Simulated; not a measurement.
Ideal-gas functions of `F[C]1=C(F)[Se][AlH]1` at 800 K and 1 bar, from a frequency run at PBE0-D4/def2-TZVP.

Molar mass 168.97 g/mol, point group Cs (symmetry number 1), electronic degeneracy 1, moments of inertia 172.075, 324.885, 496.96 u Å². Harmonic wavenumbers (cm⁻¹, unscaled): 96, 248, 259, 303, 330, 359, 465, 506, 555, 593, 871, 1111, 1245, 1653, 1988.

Use S(trans) = R[1.5 ln M + 2.5 ln T − 1.1517]; rotational temperatures θ = 24.2544 K / I; S(rot) = R[ln(√π/σ · √(T³/θAθBθC)) + 1.5]; for each mode x = 1.438777 ν̃/T, S = R[x/(eˣ − 1) − ln(1 − e⁻ˣ)] and H = RT x/(eˣ − 1); 1 cm⁻¹ = 0.0119627 kJ/mol; R = 8.31446 J/(mol·K).

By hand: the entropy, in J/(mol·K).

Translation 193.3. Rotation: θ = 0.141, 0.0747, 0.0488 K, giving 132.1. Vibration, mode by mode: 22.93, 15.10, 14.74, 13.46, 12.77, 12.09, 10.04, 9.38, 8.67, 8.16, 5.38, 3.82, 3.16, 1.77, 1.09, in all 142.6. Electronic 0.0. Sum 468.0 J/(mol·K).

By hand: H − E and G − E in kJ/mol, counted from the electronic energy.

Zero-point energy ½ × 10582 × 0.0119627 = 63.3; thermal vibration 55.5; translation, rotation and pV give 4 RT = 26.6. H − E = 145.4 kJ/mol, and G − E = 145.4 − 800 × 468.0/1000 = -229.0 kJ/mol.

Vibration gives 30 % of the entropy, 22.9 J/(mol·K) of it from the mode under 150 cm⁻¹: soft modes count most, and the harmonic formula is weakest for them.

Wall times of runs on this molecule (7 atoms): PBE0-D4/def2-TZVP relaxation, 25 s; PBE0-D4/def2-TZVP vibrational analysis, 2 min. They ran on 4 threads (processor not recorded). The program was a development build.
